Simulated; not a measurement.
Candidate structures and what became of them. [F5Si2]+. Multiplicity 1 throughout.

Start A:

```xyz
7

F      2.1028    -1.4692     0.0698
Si     1.2499    -0.1659     0.0146
F      2.2904     0.9974    -0.0241
Si    -1.0719     0.1128    -0.0070
F     -1.5336     0.2259     1.4757
F     -1.3607     1.4248    -0.7950
F     -1.6767    -1.1257    -0.7338
```
Charge +1, spin multiplicity 1.

Calculation: B3LYP (VWN5)/def2-TZVP, restricted.

```json
[
 {"": "A", "start": "torsions set: F1-Si2-Si4-F5 = 90 deg", "first stationary point": "very flat minimum", "final structure": "same bonds", "point group; torsions F1-Si2-Si4-F5 (°)": "Cs; 88", "ΔE (kcal/mol)": "0.0"},
 {"": "B", "start": "flat 2D drawing taken as the geometry", "first stationary point": "very flat minimum", "final structure": "same bonds", "point group; torsions F1-Si2-Si4-F5 (°)": "Cs; 150", "ΔE (kcal/mol)": "0.0"},
 {"": "C", "start": "torsions set: F1-Si2-Si4-F5 = 0 deg", "first stationary point": "very flat minimum", "final structure": "same bonds", "point group; torsions F1-Si2-Si4-F5 (°)": "Cs; 0", "ΔE (kcal/mol)": "0.0"},
 {"": "D", "start": "torsions set: F1-Si2-Si4-F5 = 180 deg", "first stationary point": "very flat minimum", "final structure": "same bonds", "point group; torsions F1-Si2-Si4-F5 (°)": "Cs; -179", "ΔE (kcal/mol)": "0.0"},
 {"": "E", "start": "torsions set: F1-Si2-Si4-F5 = -60 deg", "first stationary point": "very flat minimum", "final structure": "same bonds", "point group; torsions F1-Si2-Si4-F5 (°)": "Cs; -60", "ΔE (kcal/mol)": "0.0"},
 {"": "F", "start": "reference geometry (rough xTB geometry)", "first stationary point": "very flat minimum", "final structure": "same bonds", "point group; torsions F1-Si2-Si4-F5 (°)": "C1; 67", "ΔE (kcal/mol)": "0.0"},
 {"": "G", "start": "torsions set: F1-Si2-Si4-F5 = 120 deg", "first stationary point": "very flat minimum", "final structure": "same bonds", "point group; torsions F1-Si2-Si4-F5 (°)": "Cs; 119", "ΔE (kcal/mol)": "0.0"}
]
```

ΔE is the electronic energy of the final structure above the lowest one found. Bonds are judged by distance (1.2 times the sum of covalent radii, 1.32 for bridging hydrogen, 1.5 where pieces are held stiffly; atoms across a flat four-ring of two O, N, S or halogen bridges, and doubly bridged s-block atoms, are not joined). An optimiser finds the nearest stationary point, so a lower structure may exist. "Very flat minimum" here means no imaginary mode beyond 40i cm⁻¹; the lowest mode can be slightly imaginary (5i cm⁻¹ in B, 4i cm⁻¹ in E), too small to tell a minimum from a saddle. Rotation about the Si–Si bond is essentially free, so a torsion stays near where it was set, and the rows are not distinct conformers.
B: The run left the plane of its flat start without a push: numerical noise or an electronic solution of lower symmetry broke it.
